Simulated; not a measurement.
One start relaxed at several levels (unnamed code in def2-TZVP; correlated levels with the program's default frozen cores; the program runs unrestricted): hydrogen bromide, multiplicity 3.

```xyz
2

Br     0.6868    -0.0055    -0.0100
H     -0.6868     0.0055     0.0100
```
Charge 0, spin multiplicity 3.

CCSD(T) started from a stationary point reached with PBE0/def2-TZVP. Bonds are judged by distance (1.2 times the sum of covalent radii, 1.32 for bridging hydrogen, 1.5 where pieces are held stiffly; atoms across a flat four-ring of two O, N, S or halogen bridges, and doubly bridged s-block atoms, are not joined).

The multiplicity alone is fixed; the levels may sit in different spatial states.

```
level                                                first stationary point  lowering from it (kcal/mol)                                             final structure  point group  lowest mode (cm⁻¹)  rough cost (core-s, shared machine)
------------  -------------------------------------------------------------  ---------------------------  ----------------------------------------------------------  -----------  ------------------  -----------------------------------
PBE           shallow minimum of a very loose contact (lowest mode 64 cm⁻¹)                          0.0   separated Br + H (closest contact Br···H 4.0 Å), [Br].[H]          C∞v                  64                                   20
r2SCAN                                                              minimum                          0.0  complex of Br + H (closest contact Br···H 2.9 Å), [Br].[H]          C∞v                 184                                   30
B3LYP (VWN5)  shallow minimum of a very loose contact (lowest mode 60 cm⁻¹)                          0.0   separated Br + H (closest contact Br···H 3.6 Å), [Br].[H]          C∞v                  60                                   30
PBE0          shallow minimum of a very loose contact (lowest mode 34 cm⁻¹)                          0.0   separated Br + H (closest contact Br···H 4.1 Å), [Br].[H]          C∞v                  34                                   30
CCSD(T)       shallow minimum of a very loose contact (lowest mode 62 cm⁻¹)                          0.0   separated Br + H (closest contact Br···H 4.1 Å), [Br].[H]          C∞v                  62       200 (from a pre-relaxed start)
```

Which piece holds the spin is not read from the run.
PBE: At this level the state lies 92.5 kcal/mol above the end found at multiplicity 1.
PBE, r2SCAN, B3LYP (VWN5), PBE0: At the end point <S²> = 2.00.
PBE, B3LYP (VWN5), PBE0, CCSD(T): Distances between the pieces and their soft modes are only loosely converged.
r2SCAN: At this level the state lies 92.4 kcal/mol above the end found at multiplicity 1.
B3LYP (VWN5): At this level the state lies 91.3 kcal/mol above the end found at multiplicity 1.
PBE0: At this level the state lies 91.0 kcal/mol above the end found at multiplicity 1.
CCSD(T): At this level the state lies 89.4 kcal/mol above the end found at multiplicity 1.
CCSD(T): At the end point <S²> of the reference = 2.01.
